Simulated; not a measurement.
Input (B3LYP-D3(BJ)/def2-TZVP):

Input:
```yaml
crystal:
  periodic: [false, false, false]
  atoms:
    - {symbol: K, position_ang: [-1.26130476, -0.84879089, -1.04078981]}
    - {symbol: I, position_ang: [1.24903590, 0.87440754, 1.07408110]}
basis:
  gaussian:
    orbitals: def2-TZVP
hamiltonian:
  xc: b3lyp
  dispersion: d3bj
total_charge: 1
magnetization: {spin_polarized: true, initial_magnetization: 1}
relax: {f_tol: 0.002, max_steps: 150}
```

End of the output:

```
mean field evaluation 1: about -24421.8803 eV, gradient 1.7e1 eV
mean field evaluation 2: about -24422.6189 eV, gradient 1.6e1 eV
mean field evaluation 4: about -24423.5251 eV, gradient 4.1e-1 eV
mean field evaluation 8: about -24423.5256 eV, gradient 5.4e-3 eV
mean field evaluation 16: about -24423.5252 eV, gradient 1.6e-1 eV
mean field -24423.52556523 eV, -897.5480096619 hartree, gradient 1.2e-5 eV, S^2 0.752373; 2 other end points of the search recorded, 0 dependent functions left out
the calculation of the forces begins
reference -24423.52578476 eV, -897.5480177297 hartree; 22, 21 occupied and 61, 62 virtual orbitals, 835 factors
relax step   1: F+E_penalty+E_count = -24423.59329525 eV  Δ(F+E_penalty+E_count) = +0.000e0 eV  max|allowed force component| = 2.862e-2 eV/Å  Δτ_max = 0.0000 Å  (72 SCF iters, accepted)
these checks for a lower state are left out or cut short: starts, cluster_reference, orbital_swaps, neighbouring_geometries, increment
integrals: 0.03 GiB planned
835 factors; integrals over basis functions are off by at most 2.9e-4 eV
mean field: 0.43 GiB planned
mean field evaluation 32: about -24423.5259 eV, gradient 3.9e-5 eV
mean field -24423.52587280 eV, -897.5480209648 hartree, gradient 1.2e-5 eV, S^2 0.752373; 0 other end points of the search recorded, 0 dependent functions left out
the calculation of the forces begins
reference -24423.52609229 eV, -897.5480290310 hartree; 22, 21 occupied and 61, 62 virtual orbitals, 835 factors
relax step   2: F+E_penalty+E_count = -24423.59355047 eV  Δ(F+E_penalty+E_count) = -2.552e-4 eV  max|allowed force component| = 2.725e-2 eV/Å  Δτ_max = 0.0031 Å  (36 SCF iters, accepted)
these checks for a lower state are left out or cut short: starts, cluster_reference, orbital_swaps, neighbouring_geometries, increment
integrals: 0.03 GiB planned
835 factors; integrals over basis functions are off by at most 3.0e-4 eV
mean field: 0.44 GiB planned
mean field -24423.52750210 eV, -897.5480808406 hartree, gradient 6.3e-6 eV, S^2 0.752363; 0 other end points of the search recorded, 0 dependent functions left out
the calculation of the forces begins
reference -24423.52772067 eV, -897.5480888730 hartree; 22, 21 occupied and 61, 62 virtual orbitals, 835 factors
relax step   3: F+E_penalty+E_count = -24423.59500293 eV  Δ(F+E_penalty+E_count) = -1.452e-3 eV  max|allowed force component| = 1.658e-2 eV/Å  Δτ_max = 0.0615 Å  (32 SCF iters, accepted)
these checks for a lower state are left out or cut short: starts, cluster_reference, orbital_swaps, neighbouring_geometries, increment
integrals: 0.03 GiB planned
835 factors; integrals over basis functions are off by at most 3.0e-4 eV
mean field: 0.44 GiB planned
mean field -24423.52801351 eV, -897.5480996346 hartree, gradient 1.4e-5 eV, S^2 0.752366; 0 other end points of the search recorded, 0 dependent functions left out
the calculation of the forces begins
reference -24423.52823234 eV, -897.5481076766 hartree; 22, 21 occupied and 61, 62 virtual orbitals, 835 factors
relax step   4: F+E_penalty+E_count = -24423.59543846 eV  Δ(F+E_penalty+E_count) = -4.355e-4 eV  max|allowed force component| = 1.374e-3 eV/Å  Δτ_max = 0.0168 Å  (27 SCF iters, accepted)
integrals: 0.03 GiB planned
835 factors; integrals over basis functions are off by at most 3.0e-4 eV
mean field: 0.44 GiB planned
mean field evaluation 64: about -24423.5280 eV, gradient 9.7e-5 eV
mean field -24423.52801351 eV, -897.5480996346 hartree, gradient 1.4e-5 eV, S^2 0.752366; 3 other end points of the search recorded, 0 dependent functions left out
the calculation of the forces begins
reference -24423.52823234 eV, -897.5481076766 hartree; 22, 21 occupied and 61, 62 virtual orbitals, 835 factors
Total energy: -24423.59565730 eV, -897.5505854979 hartree
Atom 0 at    -1.228984    -0.826605    -1.013561 Å, force    -0.001374    -0.000943    -0.001158 eV/Å
Atom 1 at     1.216715     0.852221     1.046852 Å, force     0.001374     0.000943     0.001158 eV/Å
Dipole moment:    -1.535218    -1.053835    -1.293365 e Å
```
